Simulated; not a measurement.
Values are calculated unless marked as measured or tabulated.
Species: Sg IV. Configuration: [Rn] 5f14 6d3.

Level of theory: scalar-relativistic Kohn-Sham, AM05, spin-polarised, spherical densities, finite nucleus; open shells are filled with parallel spins first (spin-orbit coupling, left out, can overturn this in heavy ions); Fermi nuclear charge, rms radius 5.97 fm (estimated from 0.836 A^(1/3) + 0.57 fm) (a radial shooting solver on a logarithmic mesh with Libxc functionals).

Energy parts (eV):
| part | energy |
|---|---|
| total | -1100283.42 |
| kinetic | 1393417.37 |
| electron-nucleus | -2873864.17 |
| Hartree | 396376.62 |
| exchange-correlation | -16213.24 |

Orbitals (lengths in bohr, moments of r in powers of bohr; r(90%) holds 90 % of the orbital's charge):
| orbital | occ. | eigenvalue (eV) | <r> | r(90%) | <r^4> |
|---|---|---|---|---|---|
| 1s down | 1 | -165617.6 | 0.01088 | 0.0205 | 8.814e-08 |
| 1s up | 1 | -165617.6 | 0.01088 | 0.0205 | 8.814e-08 |
| 2s up | 1 | -32852.25 | 0.04561 | 0.0719 | 0.00001114 |
| 2s down | 1 | -32852.17 | 0.04561 | 0.0719 | 0.00001114 |
| 2p up | 3 | -25623.81 | 0.04467 | 0.0734 | 0.00001217 |
| 2p down | 3 | -25623.75 | 0.04467 | 0.0734 | 0.00001217 |
| 3s up | 1 | -8680.546 | 0.1184 | 0.175 | 0.0003934 |
| 3s down | 1 | -8680.519 | 0.1184 | 0.175 | 0.0003934 |
| 3p up | 3 | -6734.210 | 0.1263 | 0.189 | 0.0005385 |
| 3p down | 3 | -6734.183 | 0.1263 | 0.189 | 0.0005385 |
| 3d up | 5 | -5407.636 | 0.1160 | 0.179 | 0.0004272 |
| 3d down | 5 | -5407.587 | 0.1160 | 0.179 | 0.0004272 |
| 4s up | 1 | -2413.909 | 0.2532 | 0.362 | 0.007458 |
| 4s down | 1 | -2413.852 | 0.2532 | 0.362 | 0.007458 |
| 4p up | 3 | -1782.272 | 0.2798 | 0.403 | 0.01141 |
| 4p down | 3 | -1782.216 | 0.2798 | 0.403 | 0.01141 |
| 4d up | 5 | -1277.021 | 0.2888 | 0.425 | 0.01390 |
| 4d down | 5 | -1276.956 | 0.2888 | 0.425 | 0.01390 |
| 4f up | 7 | -786.0608 | 0.2762 | 0.421 | 0.01324 |
| 4f down | 7 | -786.0006 | 0.2762 | 0.421 | 0.01323 |
| 5s up | 1 | -606.7893 | 0.5057 | 0.712 | 0.1137 |
| 5s down | 1 | -606.6606 | 0.5057 | 0.712 | 0.1137 |
| 5p up | 3 | -399.7346 | 0.5793 | 0.821 | 0.2007 |
| 5p down | 3 | -399.6245 | 0.5793 | 0.821 | 0.2007 |
| 5d up | 5 | -221.0778 | 0.6617 | 0.957 | 0.3667 |
| 5d down | 5 | -220.9645 | 0.6615 | 0.957 | 0.3656 |
| 6s up | 1 | -118.9475 | 1.081 | 1.53 | 2.419 |
| 6s down | 1 | -118.2257 | 1.076 | 1.52 | 2.361 |
| 6p up | 3 | -68.7127 | 1.361 | 1.95 | 6.335 |
| 6p down | 3 | -67.2160 | 1.348 | 1.93 | 6.096 |
| 5f up | 7 | -57.7980 | 0.8631 | 1.34 | 1.441 |
| 5f down | 7 | -57.4262 | 0.8568 | 1.32 | 1.373 |
| 7s up | 0 | -30.6354 | 2.520 | 3.56 | 70.02 |
| 6d up | 3 | -30.0753 | 1.966 | 2.91 | 30.32 |
| 7s down | 0 | -28.5042 | 2.588 | 3.68 | 79.37 |
| 6d down | 0 | -27.7854 | 1.978 | 2.96 | 32.55 |
| 7p up | 0 | -20.3857 | 3.253 | 4.61 | 196.3 |

The highest occupied level is 6d up at -30.075 eV. The configuration is held as typed, so some empty levels lie below it. Summed over all electrons, <r^2> = 51.36 bohr^2, which gives a Langevin (diamagnetic) susceptibility term of -40.7 x 10^-6 cm^3/mol. The electron density at the nucleus is 2.334e+07 e/bohr^3 (large components only). For comparison, the ionisation energy in NIST's Atomic Spectra Database is 35.5 eV (semi-empirical). In exact Kohn-Sham theory the highest level is minus the ionisation energy, but local and semilocal functionals leave it too shallow, through self-interaction and a potential that decays too fast; potentials with the right tail come closer. Spin moment in Bohr magnetons: 3. The spin density at the nucleus is -89.51 e/bohr^3 (1s -0.48, 2s -4.01, 3s 1.18, 4s 1.54, 5s 1.33, 6s -89.08). The density falls to 0.001 e/bohr^3 at r = 3.61 bohr.

Run time: the run behind this took 0.5 s (wall time) on one thread (processor not recorded).
